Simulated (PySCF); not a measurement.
C₆H₈NP.
Bonds: C1–C2, C2–C3 (aromatic), C3–N4 (aromatic), N4–P5 (aromatic), P5–C6 (aromatic), C6–C7, C6–C8 (aromatic), C2–C8 (aromatic). Hydrogens: H9, H10, H11 on C1; H12 on C3; H13, H14, H15 on C7; H16 on C8.

Method: PBE0-D3(BJ)/def2-SVP geometry optimisation, gas phase (PySCF); density fitting, grid level 1; the optimiser is geomeTRIC in internal coordinates, started from a GFN2-xTB structure with every atom displaced at random (about 0.01 Å).

At the end of the run (lengths in Å): N4–P5 1.651, C1–H9 1.099, C3–H12 1.102, C3–N4 1.315, C6–C8 1.399, C7–H13 1.100, C8–H16 1.098, C2–C3–N4 126.1°, C3–N4–P5 125.2°, C1–C2–C8 120.7°, C1–C2–C3 119.7°, H13–C7–C6–P5 7°.

Question: These geometries were met on the way; a selection of coordinates is given. Order them by energy above the end point, lowest first.
A. N4–P5 1.652, C1–H9 1.098, C3–H12 1.101, C3–N4 1.315, C6–C8 1.400, C7–H13 1.100, C8–H16 1.098, C2–C3–N4 126.4°, C3–N4–P5 125.0°, C1–C2–C8 120.6°, C1–C2–C3 119.9°, H13–C7–C6–P5 8°
B. N4–P5 1.575, C1–H9 1.049, C3–H12 1.061, C3–N4 1.352, C6–C8 1.367, C7–H13 1.071, C8–H16 1.079, C2–C3–N4 123.9°, C3–N4–P5 127.1°, C1–C2–C8 119.5°, C1–C2–C3 120.8°, H13–C7–C6–P5 13°
C. N4–P5 1.659, C1–H9 1.114, C3–H12 1.112, C3–N4 1.310, C6–C8 1.402, C7–H13 1.105, C8–H16 1.100, C2–C3–N4 126.8°, C3–N4–P5 124.5°, C1–C2–C8 121.4°, C1–C2–C3 119.3°, H13–C7–C6–P5 8°

Answer: A (0.001 eV), C (0.012 eV), B (0.259 eV).

| step | E above end (eV) | rms distance from the end, all atoms (Å) | largest force (eV/Å) | rms shift of all bonds from the end (Å) |
| --- | --- | --- | --- | --- |
| 3 | 0.001 | 0.006 | 0.076 | 0.001 |
| 1 | 0.012 | 0.017 | 0.669 | 0.006 |
| 0 | 0.259 | 0.059 | 3.271 | 0.030 |

Rows stand in the order of the answer.

The PBE0-D3(BJ)/def2-SVP geometry optimisation behind this (16 atoms in its input) took 66 s (wall time) on one thread of Arm Neoverse V1, with a peak memory of 0.63 GiB. The host was shared, so the time is rough.
